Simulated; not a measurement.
Trial structure: [NH4]+, start shape: square planar.

```xyz
5

N      0.0000     0.0000     0.0000
H      1.0213     0.0000     0.0000
H      0.0000     1.0213     0.0000
H     -1.0213     0.0000     0.0000
H      0.0000    -1.0213     0.0000
```
Charge +1, spin multiplicity 1.

Describe the outcome of relaxing it with frozen-core CCSD(T)/def2-TZVP, restricted.

After 4 energy evaluations the energy has fallen by 3.68 kJ/mol and the intended bonds are there, in a shape that is square planar. The end point (D4h): saddle of order 4, 2851i, 850i, 234i, 234i cm⁻¹. The lowest imaginary mode moves mainly H2, H3, H4, H5. The symmetry of the start probably held the run here.
Followed downhill from there, the structure relaxes by a further 493.7 kJ/mol and now the bonds are those of the previous point, in a shape that is tetrahedral (now against before: sorted bond angles differing by up to 71°). The end point (Td): minimum.

Final distances N1–H2 1.026 Å, N1–H3 1.026 Å, N1–H4 1.026 Å, N1–H5 1.026 Å; angles at N1 109, 109, 109, 109, 109, 109°.

At the first point the 2851i cm⁻¹ mode moves the hydrogens alternately above and below the plane, towards the tetrahedron; the reference determinant there is stable (T1 diagnostic 0.005). Bonds are judged by distance (1.2 times the sum of covalent radii, 1.32 for bridging hydrogen, 1.5 where pieces are held stiffly; atoms across a flat four-ring of two O, N, S or halogen bridges, and doubly bridged s-block atoms, are not joined).
